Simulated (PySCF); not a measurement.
C7H18N2Si.
SMILES with atom numbers: `[CH3:1][N:2]([CH3:3])[SiH2:4][N:5]([CH3:6])[CH2:7][CH:8]1[CH2:9][CH2:10]1` (hydrogens: H11, H12, H13 on C1; H14, H15, H16 on C3; H17, H18 on Si4; H19, H20, H21 on C6; H22, H23 on C7; H24 on C8; H25, H26 on C9; H27, H28 on C10)

Geometry (PBE0-D3(BJ)/def2-SVP, Å), atoms numbered from 1 in this order:
```
atom  x, y, z in Å
C1     2.9773    0.3077    1.0010
N2     2.6086    0.1043   -0.3763
C3     3.6922   -0.2951   -1.2333
Si4    1.0596    0.6176   -0.9591
N5    -0.1700   -0.0137    0.0877
C6    -0.2051   -1.4243    0.3909
C7    -1.3252    0.7508    0.4949
C8    -2.6047    0.4213   -0.2407
C9    -3.5178   -0.6620    0.2554
C10   -3.9268    0.7756    0.3710
H11    3.7117    1.1284    1.1301
H12    3.4270   -0.6053    1.4351
H13    2.0855    0.5511    1.5987
H14    3.3296   -0.4726   -2.2566
H15    4.4955    0.4672   -1.2907
H16    4.1604   -1.2328   -0.8762
H17    1.0382    0.1324   -2.3784
H18    0.8039    2.0961   -0.9537
H19   -0.4332   -1.5917    1.4606
H20   -0.9580   -1.9811   -0.1976
H21    0.7813   -1.8703    0.1907
H22   -1.0983    1.8209    0.3544
H23   -1.5011    0.6103    1.5818
H24   -2.5280    0.5289   -1.3289
H25   -4.0263   -1.2938   -0.4778
H26   -3.2330   -1.1851    1.1733
H27   -4.7188    1.1489   -0.2829
H28   -3.9195    1.2313    1.3662
```

Computed with PySCF, PBE0-D3(BJ)/def2-SVP geometry optimisation, gas phase.

Masses are those of the commonest isotopes; rigid-rotor values at the optimised geometry. The values belong to one conformer with, in the numbering `[CH3:1][N:2]([CH3:3])[SiH2:4][N:5]([CH3:6])[CH2:7][CH:8]1[CH2:9][CH2:10]1`, C1–N2–Si4–N5 -51°, N2–Si4–N5–C6 -52°, Si4–N5–C7–C8 102°, N5–C7–C8–C9 89°.

Problem. What are A, B and C (MHz)?

Solution. Ia = 167.66, Ib = 1075.30, Ic = 1097.62 u·Å²; 505379 MHz·u·Å²/I gives A = 3014, B = 470.0, C = 460.4 MHz.

Problem. Classify the top.

Solution. A near-prolate asymmetric top. Ray's parameter κ = (2B − A − C)/(A − C) = -0.993; −1 is the prolate and +1 the oblate limit.

Problem. What does the inertial defect say?

Solution. Not planar: Δ = Ic − Ia − Ib = -145.35 u·Å². For a rigid frame Δ = −2 Σ m c², so Σ m c² = 72.67 u·Å² lies off the ab plane: 27.98 from hydrogen and 44.69 from heavier atoms. The atom farthest from that plane is 1.95 Å away.

Problem. Give the other two planar moments, Paa and Pbb, and the rms extents of the mass along the axes.

Solution. Paa = Σ m a² = (Ib + Ic − Ia)/2 = 1002.63 and Pbb = Σ m b² = (Ia + Ic − Ib)/2 = 94.99 u·Å². With the mass M = 158.12 u, the rms extents √(P/M) along a, b and c are 2.52, 0.78, 0.68 Å.

Problem. Where do the levels up to J = 2 lie, in K?

Solution. Above 0(0,0), as E/k:
J = 1: 1(0,1) 0.045, 1(1,1) 0.167, 1(1,0) 0.167
J = 2: 2(0,2) 0.134, 2(1,2) 0.256, 2(1,1) 0.257, 2(2,1) 0.623, 2(2,0) 0.623
Those of J = 1 are B + C, A + C and A + B.

Problem. Which lines would a microwave search look for?

Solution. The dipole components are |μa| = 0.08 D, |μb| = 0.75 D, |μc| = 0.08 D. Intensities carry the squares of the components, which stand as 0.01 : 1.00 : 0.01 (a : b : c). Some lines, for components of 0.1 D or more:

```json
{"type": "b", "branch": "Q", "J(Ka,Kc)": "1(1,0) ← 1(0,1)", "MHz": "2554", "lower level (cm⁻¹)": "0.031"}
{"type": "b", "branch": "Q", "J(Ka,Kc)": "2(1,1) ← 2(0,2)", "MHz": "2563", "lower level (cm⁻¹)": "0.093"}
{"type": "b", "branch": "R", "J(Ka,Kc)": "1(1,1) ← 0(0,0)", "MHz": "3475", "lower level (cm⁻¹)": "0.000"}
{"type": "b", "branch": "R", "J(Ka,Kc)": "2(1,2) ← 1(0,1)", "MHz": "4396", "lower level (cm⁻¹)": "0.031"}
{"type": "b", "branch": "Q", "J(Ka,Kc)": "2(2,0) ← 2(1,1)", "MHz": "7633", "lower level (cm⁻¹)": "0.179"}
{"type": "b", "branch": "Q", "J(Ka,Kc)": "2(2,1) ← 2(1,2)", "MHz": "7662", "lower level (cm⁻¹)": "0.178"}
{"type": "b", "branch": "R", "J(Ka,Kc)": "2(2,1) ← 1(1,0)", "MHz": "9503", "lower level (cm⁻¹)": "0.116"}
{"type": "b", "branch": "R", "J(Ka,Kc)": "2(2,0) ← 1(1,1)", "MHz": "9513", "lower level (cm⁻¹)": "0.116"}
```

Problem. Estimate the classical rotational partition function at 10 K, 50 K and 500 K.

Solution. Point group C1, symmetry number σ = 1; q = (√π/σ)·√((kT/h)³/(ABC)), k/h = 20836.6 MHz/K: 6600 at 10 K, 73800 at 50 K, 2330000 at 500 K.

PBE0-D3(BJ)/def2-SVP frequencies: not computed here. Zero-point vibration and centrifugal distortion are left out. A rigid rotor knows nothing of internal rotation, which can split or shift real lines. Quadrupole hyperfine structure (14N) is left out.

Cost: the PBE0-D3(BJ)/def2-SVP geometry optimisation behind this (28 atoms in its input) needed 6.9 min of wall time on one thread of Arm Neoverse V1, with a peak memory of 1 GiB. The host was shared with other jobs.
